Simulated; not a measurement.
Species: Np LXXI. Configuration: [Ar] 3d5 (the NIST ground configuration). All-electron calculation, Dirac Kohn-Sham, exchange-only PBE, spin-unpolarised, spherical densities, finite nucleus; open shells fill j = l - 1/2 first; Fermi nuclear charge, rms radius 5.7436 fm. Program: a radial shooting solver on a logarithmic mesh with Libxc functionals.

Unscreened Slater integrals over Kohn-Sham orbitals (hartree). Large and small components are both included.

| integral | value |
|---|---|
| F0(3d5/2,3d5/2) | 6.9608 |
| F2(3d5/2,3d5/2) | 3.6072 |
| F4(3d5/2,3d5/2) | 2.3358 |
| F0(3d5/2,3d3/2) | 7.0890 |
| F2(3d5/2,3d3/2) | 3.6436 |
| G2(3d5/2,3d3/2) | 3.5248 |
| G4(3d5/2,3d3/2) | 2.2806 |
| F0(3d5/2,3p3/2) | 6.4383 |
| F2(3d5/2,3p3/2) | 3.0625 |
| G1(3d5/2,3p3/2) | 3.1613 |
| G3(3d5/2,3p3/2) | 2.1407 |
| F0(3d5/2,3p1/2) | 6.8709 |
| G3(3d5/2,3p1/2) | 2.4625 |
| F0(3d3/2,3d3/2) | 7.2281 |
| F2(3d3/2,3d3/2) | 3.6927 |
| F0(3d3/2,3p3/2) | 6.5390 |
| F2(3d3/2,3p3/2) | 3.0434 |
| G1(3d3/2,3p3/2) | 3.0590 |
| G3(3d3/2,3p3/2) | 2.0698 |
| F0(3d3/2,3p1/2) | 6.9968 |
| G1(3d3/2,3p1/2) | 3.8164 |
| F0(3p3/2,3p3/2) | 6.1442 |
| F2(3p3/2,3p3/2) | 3.0347 |
| F0(3p3/2,3p1/2) | 6.4904 |
| G2(3p3/2,3p1/2) | 2.9863 |
| F0(3p1/2,3p1/2) | 6.9357 |

Cost: the calculation behind this took 0.06 s on one thread (processor not recorded).
